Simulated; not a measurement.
The numbers below are computed, except where a source is named.
Species: Fm XLVII. Configuration: [Kr] 4d10 4f8 (the NIST ground configuration).

Level of theory: non-relativistic Kohn-Sham, TPSS, spin-polarised, spherical densities, point nucleus; open shells are filled with parallel spins first (spin-orbit coupling, left out, can overturn this in heavy ions); meta-GGA in the generalised Kohn-Sham scheme; relativity is left out, which matters for an element this heavy (a radial shooting solver on a logarithmic mesh with Libxc functionals).

Energy parts (eV):
total: -816495.29
kinetic: 816403.04
electron-nucleus: -1826463.33
Hartree: 204986.09
exchange-correlation: -11421.09

Orbitals (lengths in bohr, moments of r in powers of bohr; r(max) is where P^2 peaks):
\begin{tabular}{lrrrrr}
orbital & occ. & eigenvalue (eV) & <r^2> & r(max) & <1/r> \\ \hline
1s down & 1 & -121445.9 & 0.0003049 & 0.01004 & 99.46 \\
1s up & 1 & -121445.9 & 0.0003049 & 0.01004 & 99.46 \\
2s up & 1 & -23001.03 & 0.004650 & 0.05416 & 23.67 \\
2s down & 1 & -23000.52 & 0.004650 & 0.05416 & 23.68 \\
2p up & 3 & -22371.76 & 0.003408 & 0.04188 & 23.72 \\
2p down & 3 & -22371.45 & 0.003407 & 0.04188 & 23.72 \\
3s up & 1 & -7340.617 & 0.02736 & 0.1453 & 9.448 \\
3s down & 1 & -7327.424 & 0.02731 & 0.1451 & 9.462 \\
3p up & 3 & -7031.624 & 0.02484 & 0.1359 & 9.412 \\
3p down & 3 & -7019.735 & 0.02479 & 0.1357 & 9.425 \\
3d up & 5 & -6458.607 & 0.01863 & 0.1055 & 9.360 \\
3d down & 5 & -6450.065 & 0.01858 & 0.1054 & 9.371 \\
4s up & 1 & -3159.449 & 0.1105 & 0.3063 & 4.556 \\
4s down & 1 & -3147.771 & 0.1108 & 0.3065 & 4.544 \\
4p up & 3 & -3012.496 & 0.1087 & 0.3014 & 4.497 \\
4p down & 3 & -3000.391 & 0.1091 & 0.3017 & 4.483 \\
4d up & 5 & -2742.573 & 0.1025 & 0.2860 & 4.387 \\
4d down & 5 & -2729.161 & 0.1030 & 0.2863 & 4.371 \\
4f up & 7 & -2381.747 & 0.08530 & 0.2335 & 4.217 \\
4f down & 1 & -2364.884 & 0.08592 & 0.2341 & 4.206 \\
\end{tabular}

The highest occupied level is 4f down at -2364.9 eV. Summed over all electrons, <r^2> = 3.006 bohr^2, which gives a Langevin (diamagnetic) susceptibility term of -2.38 x 10^-6 cm^3/mol. Spin moment in Bohr magnetons: 6. The electron density at the nucleus is 7.233e+05 e/bohr^3. The density falls to 0.001 e/bohr^3 at r = 0.90 bohr. The spin density at the nucleus is -13.40 e/bohr^3 (1s 0.03, 2s -3.55, 3s -26.79, 4s 16.92).

The run behind this took 0.16 s on one thread (processor not recorded).
